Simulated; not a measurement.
The numbers below are computed, except where a source is named.
The manganese ion Mn3+, configuration [Ar] 3d4 (the NIST ground configuration).

Level of theory: Dirac Kohn-Sham, BLYP, spin-unpolarised, spherical densities, point nucleus; open shells fill j = l - 1/2 first (a radial shooting solver on a logarithmic mesh with Libxc functionals).

Energy parts (hartree):
| part | energy |
|---|---|
| total | -1156.55553 |
| kinetic | 1171.52962 |
| electron-nucleus | -2733.61143 |
| Hartree | 456.84515 |
| exchange-correlation | -51.31887 |

Orbitals (lengths in bohr, moments of r in powers of bohr; r(max) is where P^2 peaks; r(90%) holds 90 % of the orbital's charge):
orbital  occ.  eigenvalue (hartree)   r(max)  r(90%)   <1/r>  small-component weight
1s1/2       2             -237.6692  0.03986   0.109   24.93                8.07e-03
2s1/2       2             -28.69618   0.2326   0.433   5.322                1.46e-03
2p1/2       2             -24.77953   0.1866   0.402   5.266                1.45e-03
2p3/2       4             -24.39586   0.1890   0.407   5.180                1.43e-03
3s1/2       2              -4.46651   0.7335    1.26   1.679                3.21e-04
3p1/2       2              -3.34319   0.7428    1.36   1.559                2.85e-04
3p3/2       4              -3.29491   0.7497    1.37   1.540                2.81e-04
3d3/2       4              -1.51503   0.7372    1.76   1.239                1.92e-04
3d5/2       0              -1.50984   0.7393    1.76   1.235                1.91e-04
4s1/2       0              -1.12191    2.107    3.39  0.5646                5.84e-05
4p1/2       0              -0.87925    2.386    3.86  0.4948                4.76e-05
4p3/2       0              -0.87343    2.403    3.89  0.4914                4.72e-05

The highest occupied level is 3d3/2 at -41.226 eV. For comparison, the ionisation energy in NIST's Atomic Spectra Database is 51.2 eV (semi-empirical). In exact Kohn-Sham theory the highest level is minus the ionisation energy, but local and semilocal functionals leave it too shallow, through self-interaction and a potential that decays too fast; potentials with the right tail come closer. The density falls to 0.001 e/bohr^3 at r = 2.78 bohr. Summed over all electrons, <r^2> = 13.37 bohr^2, which gives a Langevin (diamagnetic) susceptibility term of -10.6 x 10^-6 cm^3/mol.

Run on one thread of a shared host, so times are rough (Arm Neoverse N1): 0.13 s of CPU time, 0.13 s wall, 15 iterations on 2476 mesh points.

Beside tabulated values, note that spin-unpolarised runs miss the spin-polarisation part of the exchange energy of open shells.
